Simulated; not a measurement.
Final energies of [boroxine]+ in kcal/mol relative to the state "doublet", each level at its own relaxed geometry (unnamed code in def2-TZVP; the program runs unrestricted). Saddle points were followed down their imaginary modes. A star marks a level that ends at another structure (bonds, symmetry or shape) than B3LYP (VWN5). These are local relaxations, not a global search.

The multiplicity alone is fixed; the levels may sit in different spatial states of the open shells.

The structure taken as zero, at B3LYP (VWN5)/def2-TZVP:

```xyz
9

B     -0.6923     1.2993     0.2737
O     -1.2415     0.0230     0.2212
B     -0.6800    -1.2059    -0.0211
O      0.6685    -1.2546    -0.2643
B      1.3604    -0.0709    -0.2479
O      0.6549     1.0779     0.0105
H     -1.2336     2.3151     0.4878
H     -1.3761    -2.1810    -0.0124
H      2.5398    -0.0027    -0.4476
```
Charge +1, spin multiplicity 2.

```csv
state,ends at B3LYP (VWN5) as,PBE,r2SCAN,B3LYP (VWN5)
quartet,"lost B–H; formed B–H (bonds: 3 B–H, 6 B–O) (Cs)",113.6*,101.0,…
doublet,bonds of the start (C2v),0.0,0.0,0.0
```

### Question
Estimate the withheld B3LYP (VWN5) energies.

### Answer

- quartet, B3LYP (VWN5): 107.9

* quartet, PBE: complex of B3H2O3 + H (closest contact B···H 3.1 Å, total charge +1) (Cs).
